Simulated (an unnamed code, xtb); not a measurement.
One start relaxed at several levels (xtb for GFN2-xTB, else the unnamed code in def2-TZVP; correlated levels with the program's default frozen cores; the unnamed code runs unrestricted): BHF, start shape: bent 150.

```xyz
3

B     -0.0709    -0.0811    -0.2038
H     -0.0384     0.9069    -0.7357
F      0.1093    -0.8258     0.9395
```
Charge 0, spin multiplicity 2.

Bonds are judged by distance (1.2 times the sum of covalent radii, 1.32 for bridging hydrogen, 1.5 where pieces are held stiffly; atoms across a flat four-ring of two O, N, S or halogen bridges, and doubly bridged s-block atoms, are not joined).

The multiplicity alone is fixed; the levels may sit in different spatial states.

```json
[
 {"level": "GFN2-xTB", "first stationary point": "minimum", "lowering from it (kcal/mol)": "0.0", "final structure": "same bonds, bent, 118°", "point group": "Cs", "B–F bonds (Å)": "1.308", "B–H bonds (Å)": "1.175", "lowest mode (cm⁻¹)": "927", "rough cost (core-s, shared machine)": "-"},
 {"level": "HF", "first stationary point": "minimum", "lowering from it (kcal/mol)": "0.0", "final structure": "same bonds, bent, 121°", "point group": "Cs", "B–F bonds (Å)": "1.293", "B–H bonds (Å)": "1.195", "lowest mode (cm⁻¹)": "1084", "rough cost (core-s, shared machine)": "8"},
 {"level": "r2SCAN0", "first stationary point": "minimum", "lowering from it (kcal/mol)": "0.0", "final structure": "same bonds, bent, 121°", "point group": "Cs", "B–F bonds (Å)": "1.298", "B–H bonds (Å)": "1.201", "lowest mode (cm⁻¹)": "1021", "rough cost (core-s, shared machine)": "30"},
 {"level": "MP2", "first stationary point": "minimum", "lowering from it (kcal/mol)": "0.0", "final structure": "same bonds, bent, 121°", "point group": "Cs", "B–F bonds (Å)": "1.309", "B–H bonds (Å)": "1.199", "lowest mode (cm⁻¹)": "1028", "rough cost (core-s, shared machine)": "30"},
 {"level": "CCSD(T)", "first stationary point": "minimum", "lowering from it (kcal/mol)": "0.0", "final structure": "same bonds, bent, 121°", "point group": "Cs", "B–F bonds (Å)": "1.308", "B–H bonds (Å)": "1.205", "lowest mode (cm⁻¹)": "1014", "rough cost (core-s, shared machine)": "300"}
]
```

GFN2-xTB: This xTB method has no spin polarisation; the multiplicity only sets the occupations.
HF, r2SCAN0: At the end point <S²> = 0.75.
MP2, CCSD(T): At the end point <S²> of the reference = 0.75.
